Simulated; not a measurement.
Values are calculated unless marked as measured or tabulated.
All-electron atom: Bk3+ in [Rn] 5f8. Level of theory: Dirac Kohn-Sham, B86b exchange with PBE correlation, spin-unpolarised, spherical densities, point nucleus; open shells fill j = l - 1/2 first (a radial shooting solver on a logarithmic mesh with Libxc functionals). Some entries of the table are withheld. Estimate them.

| orbital | occ. | eigenvalue (hartree) | <1/r> (bohr^-1) | r(max) (bohr) |
|---|---|---|---|---|
| 1s1/2 | 2 | -4852.669 | 136.2 | 0.007332 |
| 2s1/2 | 2 | -925.7101 | 34.81 | 0.04463 |
| 2p1/2 | 2 | -893.7094 | 34.64 | 0.03137 |
| 2p3/2 | 4 | -709.8432 | 24.24 | 0.04098 |
| 3s1/2 | 2 | -238.3295 | 12.56 | 0.1264 |
| 3p1/2 | 2 | -223.8662 | 12.44 | 0.1167 |
| 3p3/2 | 4 | -180.9052 | 9.677 | 0.1356 |
| 3d3/2 | 4 | (1) | 9.581 | 0.1039 |
| 3d5/2 | 6 | (2) | 9.058 | 0.1088 |
| 4s1/2 | 2 | -63.32449 | 5.386 | 0.2806 |
| 4p1/2 | 2 | -56.72243 | 5.265 | 0.2762 |
| 4p3/2 | 4 | -45.22481 | 4.319 | 0.3123 |
| 4d3/2 | 4 | (3) | 4.144 | 0.2993 |
| 4d5/2 | 6 | (4) | 3.960 | 0.3094 |
| 4f5/2 | 6 | -19.28873 | 3.712 | 0.2599 |
| 4f7/2 | 8 | -18.72551 | 3.643 | 0.2643 |
| 5s1/2 | 2 | -15.16188 | 2.425 | 0.5750 |
| 5p1/2 | 2 | -12.50272 | 2.310 | 0.5887 |
| 5p3/2 | 4 | -9.61203 | 1.952 | 0.6616 |
| 5d3/2 | 4 | -5.75203 | 1.733 | 0.7050 |
| 5d5/2 | 6 | -5.32157 | 1.661 | 0.7281 |
| 6s1/2 | 2 | -3.00658 | 1.021 | 1.209 |
| 6p1/2 | 2 | -2.21482 | (5) | (6) |
| 6p3/2 | 4 | -1.73824 | (7) | (8) |
| 5f5/2 | 6 | -1.18104 | 1.153 | (9) |
| 5f7/2 | 2 | -1.12348 | 1.122 | (10) |
| 6d3/2 | 0 | -0.87330 | 0.5412 | 1.972 |
| 7s1/2 | 0 | -0.86377 | 0.4174 | 2.813 |
| 6d5/2 | 0 | -0.83566 | 0.5179 | 2.057 |
| 7p1/2 | 0 | -0.67650 | 0.3620 | 3.232 |
| 7p3/2 | 0 | -0.59412 | 0.3227 | 3.654 |

Answer. 
(1) 3d3/2 eigenvalue (hartree): -158.6636
(2) 3d5/2 eigenvalue (hartree): -150.2363
(3) 4d3/2 eigenvalue (hartree): -34.92405
(4) 4d5/2 eigenvalue (hartree): -32.85378
(5) 6p1/2 <1/r> (bohr^-1): 0.9091
(6) 6p1/2 r(max) (bohr): 1.310
(7) 6p3/2 <1/r> (bohr^-1): 0.7611
(8) 6p3/2 r(max) (bohr): 1.510
(9) 5f5/2 r(max) (bohr): 0.8836
(10) 5f7/2 r(max) (bohr): 0.9013

Timing: the calculation behind this took 0.19 s of wall time on one thread (processor not recorded).
